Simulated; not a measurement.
Results of a calculation; reference values are marked as such.
Lr, configuration [Rn] 5f14 6d0.5 7s2 7p0.5 (fractional occupations, a model configuration).

Level of theory: Dirac Kohn-Sham, LDA (Slater exchange, Perdew-Wang correlation), spin-unpolarised, spherical densities, finite nucleus; open shells are shared between the two j in proportion to 2j + 1; Fermi nuclear charge, rms radius 5.95 fm (estimated from 0.836 A^(1/3) + 0.57 fm) (a radial shooting solver on a logarithmic mesh with Libxc functionals).

Energy parts (eV):
| part | energy |
|---|---|
| total | -1026096.43 |
| kinetic | 1349830.38 |
| electron-nucleus | -2736463.75 |
| Hartree | 376212.89 |
| exchange-correlation | -15675.95 |

Orbitals (lengths in bohr, moments of r in powers of bohr):
orbital      occ.  eigenvalue (eV)      <r>   <1/r>       <r^4>
1s1/2           2        -153143.7  0.01144   152.4   1.050e-07
2s1/2           2        -29919.95  0.04707   39.68  0.00001334
2p1/2           2        -29031.28  0.03734   39.85   7.280e-06
2p3/2           4        -22208.42  0.04919   26.01  0.00001721
3s1/2           2        -7813.514   0.1234   14.20   0.0004747
3p1/2           2        -7391.781   0.1150   14.16   0.0003914
3p3/2           4        -5774.232   0.1361   10.47   0.0007293
3d3/2           4        -5108.572   0.1165   10.38   0.0004476
3d5/2           6        -4805.134   0.1225   9.734   0.0005295
4s1/2           2        -2114.953   0.2658   6.089    0.009147
4p1/2           2        -1915.485   0.2621   5.993    0.009004
4p3/2           4        -1470.348   0.3020   4.728     0.01557
4d3/2           4        -1155.534   0.2948   4.560     0.01530
4d5/2           6        -1077.954   0.3061   4.332     0.01761
4f5/2           6        -662.7163   0.2873   4.103     0.01576
4f7/2           8        -640.7819   0.2926   4.017     0.01684
5s1/2           2        -495.8003   0.5357   2.786      0.1441
5p1/2           2        -411.3231   0.5494   2.677      0.1635
5p3/2           4        -292.3081   0.6329   2.185      0.2882
5d3/2           4        -168.7323   0.6866   1.967      0.4299
5d5/2           6        -151.3224   0.7147   1.872      0.5065
5f5/2           6         -14.2520   0.9779   1.367       2.930
5f7/2           8         -11.5933    1.014   1.321       3.584
6s1/2           2         -71.5232    1.176   1.155       3.465
6p1/2           2         -45.7135    1.302   1.030       5.497
6p3/2           4         -27.2419    1.592  0.8124       12.72
6d3/2         0.2          -2.7699    2.833  0.4665       214.7
6d5/2         0.3          -2.0428    3.172  0.4185       355.6
7s1/2           2          -6.0201    3.384  0.3720       268.4
7p1/2    0.166667          -2.3705    4.557  0.2749       990.0
7p3/2    0.333333          -1.3860    5.787  0.2149        2580

The highest occupied level is 7p3/2 at -1.386 eV. The density falls to 0.001 e/bohr^3 at r = 5.09 bohr. Summed over all electrons, <r^2> = 96.42 bohr^2, which gives a Langevin (diamagnetic) susceptibility term of -76.4 x 10^-6 cm^3/mol.

Time and hardware: the run behind this took 0.27 s of wall time on one thread (processor not recorded).
